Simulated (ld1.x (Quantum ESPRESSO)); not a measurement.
Cu: excitation energies, all-electron against PAW

| Quantity | Value |
| --- | --- |
| Element | Cu (Z = 29) |
| Generator | ld1.x (Quantum ESPRESSO) 7.5 |
| Type | PAW |
| Functional | PBE |
| Relativity | scalar-relativistic |
| Frozen core | [Ar] |
| Valence charge | 11 |
| Reference configuration | 3d10 4s0 4p1 |
| Partial waves | 4s (bound, empty): rcut 2.05, rcutus 2.60 bohr; 4s channel at 0.05 Ry: rcut 2.05, rcutus 2.60 bohr; 4p (bound): rcut 1.80, rcutus 2.35 bohr; 4p channel at 0.95 Ry: rcut 1.80, rcutus 2.35 bohr; 3d (bound): rcut 0.80, rcutus 1.00 bohr; 3d channel at 3.6 Ry: rcut 0.80, rcutus 1.00 bohr |
| Local potential | all-electron potential smoothed inside 1.35 bohr (lloc = -1) |
| Core correction | Bessel-smoothed model core inside 0.55 bohr |
| Augmentation charge | PSQ, inside the norm-conserving radii |

Energies are relative to the spin-unpolarised reference configuration 3d10 4s0 4p1; without spin polarisation the order of configurations can differ from experiment. The frozen-core shift is the all-electron ΔE with the core orbitals held at their reference shape minus the fully relaxed ΔE.

| valence configuration | charge | ΔE all-electron (eV) | error AE − PS (meV) | frozen-core shift (meV) |
| --- | --- | --- | --- | --- |
| 3d10 4s1 4p0 | 0 | -4.137 | -4.1 | +0.6 |
| 3d10 4s0 4p0 | +1 | 4.011 | -1.2 | +1.4 |
| 3d9 4s0 4p0 | +2 | 25.344 | -65 | +62 |
| 3d9 4s2 4p0 | 0 | -2.167 | -179 | +74 |
| 3d8 4s0 4p0 | +3 | 64.364 | -507 | +499 |
| 3d9 4s1 4p1 | 0 | 2.674 | -115 | +69 |
| 3d9 4s1 4p0 | +1 | 7.441 | -110 | +62 |

Note: ghost state, extra bound levels that the all-electron valence spectrum of the same l lacks: s at -11.7 eV. A true bound ghost makes a file unfit for plane-wave use.

The calculation behind this took 3.2 s of wall time on one thread (processor not recorded).
